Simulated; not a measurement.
No2+, 100 electrons, occupied as [Hg] 5f14 6p5 7s1 (not the ground configuration). Calculated with a radial shooting solver on a logarithmic mesh with Libxc functionals: Dirac Kohn-Sham, PBE, spin-unpolarised, spherical densities, point nucleus; open shells are shared between the two j in proportion to 2j + 1.

Unscreened Slater integrals over Kohn-Sham orbitals (hartree). Large and small components are both included.

integral            value
F0(7s1/2,7s1/2)   0.29587
F0(7s1/2,5f7/2)   0.37284
G3(7s1/2,5f7/2)  0.022170
F0(7s1/2,5f5/2)   0.37398
G3(7s1/2,5f5/2)  0.020693
F0(7s1/2,6p3/2)   0.35567
G1(7s1/2,6p3/2)  0.052264
F0(5f7/2,5f7/2)   0.87019
F2(5f7/2,5f7/2)   0.42752
F4(5f7/2,5f7/2)   0.27820
F6(5f7/2,5f7/2)   0.20401
F0(5f7/2,5f5/2)   0.88467
F2(5f7/2,5f5/2)   0.43518
F4(5f7/2,5f5/2)   0.28345
G2(5f7/2,5f5/2)   0.43436
G4(5f7/2,5f5/2)   0.28302
G6(5f7/2,5f5/2)   0.20768
F0(5f7/2,6p3/2)   0.64779
F2(5f7/2,6p3/2)   0.26959
G2(5f7/2,6p3/2)   0.16425
G4(5f7/2,6p3/2)   0.12211
F0(5f5/2,5f5/2)   0.89982
F2(5f5/2,5f5/2)   0.44367
F4(5f5/2,5f5/2)   0.28937
F0(5f5/2,6p3/2)   0.65317
F2(5f5/2,6p3/2)   0.26606
G2(5f5/2,6p3/2)   0.15517
G4(5f5/2,6p3/2)   0.11643
F0(6p3/2,6p3/2)   0.56139
F2(6p3/2,6p3/2)   0.30655

Run time: the run behind this took 0.35 s (wall time) on one thread (processor not recorded).
